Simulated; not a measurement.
Program: an electronic-structure code.

C2H8AlNO at its PBE0-D4/def2-TZVP geometry, where that method's forces vanish. Total charge 0; spin multiplicity 1. The bonds changed during the relaxation, so this is another structure than the one it started from.

```tsv
atom	x (Å)	y (Å)	z (Å)
C1	-0.467	-0.953	-1.026
N2	-0.238	0.388	-0.500
C3	-0.145	0.496	1.037
O4	-0.660	-0.594	1.720
Al5	1.607	0.771	0.205
H6	0.263	-1.639	-0.598
H7	-0.337	-0.939	-2.109
H8	-1.465	-1.330	-0.787
H9	-0.884	1.052	-0.908
H10	-0.652	1.431	1.294
H11	-1.616	-0.513	1.801
H12	2.048	2.288	0.028
H13	2.545	-0.459	-0.156
```

Problem. For each bond, give half the difference of the two atoms' forces along it (eV/Å; positive pushes the atoms apart) under PBE-D4, r2SCAN-D4, B3LYP-D4, ωB97M-V in def2-TZVPP. (Best estimate.)

Solution. The calculation gave: 
```json
{"bond": "C1–N2", "length (Å)": "1.459", "PBE-D4": "0.08", "r2SCAN-D4": "0.18", "B3LYP-D4": "0.22", "ωB97M-V": "0.24"}
{"bond": "C1–H6", "length (Å)": "1.090", "PBE-D4": "0.10", "r2SCAN-D4": "-0.06", "B3LYP-D4": "-0.10", "ωB97M-V": "-0.10"}
{"bond": "C1–H7", "length (Å)": "1.091", "PBE-D4": "0.08", "r2SCAN-D4": "-0.06", "B3LYP-D4": "-0.10", "ωB97M-V": "-0.09"}
{"bond": "C1–H8", "length (Å)": "1.093", "PBE-D4": "0.09", "r2SCAN-D4": "-0.05", "B3LYP-D4": "-0.09", "ωB97M-V": "-0.11"}
{"bond": "N2–C3", "length (Å)": "1.543", "PBE-D4": "0.16", "r2SCAN-D4": "0.22", "B3LYP-D4": "0.18", "ωB97M-V": "0.07"}
{"bond": "N2–Al5", "length (Å)": "2.012", "PBE-D4": "0.08", "r2SCAN-D4": "0.00", "B3LYP-D4": "0.12", "ωB97M-V": "0.09"}
{"bond": "N2–H9", "length (Å)": "1.012", "PBE-D4": "0.18", "r2SCAN-D4": "-0.05", "B3LYP-D4": "-0.11", "ωB97M-V": "-0.15"}
{"bond": "C3–O4", "length (Å)": "1.386", "PBE-D4": "0.22", "r2SCAN-D4": "0.21", "B3LYP-D4": "0.29", "ωB97M-V": "0.34"}
{"bond": "C3–Al5", "length (Å)": "1.958", "PBE-D4": "0.10", "r2SCAN-D4": "-0.01", "B3LYP-D4": "0.04", "ωB97M-V": "-0.03"}
{"bond": "C3–H10", "length (Å)": "1.095", "PBE-D4": "0.05", "r2SCAN-D4": "-0.08", "B3LYP-D4": "-0.19", "ωB97M-V": "-0.16"}
{"bond": "O4–H11", "length (Å)": "0.963", "PBE-D4": "0.42", "r2SCAN-D4": "0.02", "B3LYP-D4": "-0.04", "ωB97M-V": "-0.14"}
{"bond": "Al5–H12", "length (Å)": "1.590", "PBE-D4": "-0.01", "r2SCAN-D4": "-0.02", "B3LYP-D4": "-0.10", "ωB97M-V": "-0.11"}
{"bond": "Al5–H13", "length (Å)": "1.588", "PBE-D4": "0.00", "r2SCAN-D4": "-0.03", "B3LYP-D4": "-0.10", "ωB97M-V": "-0.11"}
```

B3LYP here is the variant with VWN-RPA as its local correlation; programs differ in this.

Wall times of runs on this molecule (13 atoms): PBE-D4/def2-TZVPP single point, 2.4 s; PBE0-D4/def2-TZVPP single point, 2.7 s; B3LYP-D4/def2-TZVPP single point, 4.5 s; r2SCAN-D4/def2-TZVPP single point, 4.5 s; wB97M-V/def2-TZVPP single point, 11 s; PBE0-D4/def2-TZVP relaxation, 34 s. They ran on 4 threads of Arm Neoverse V2. The hosts were shared, and the program was a development build.
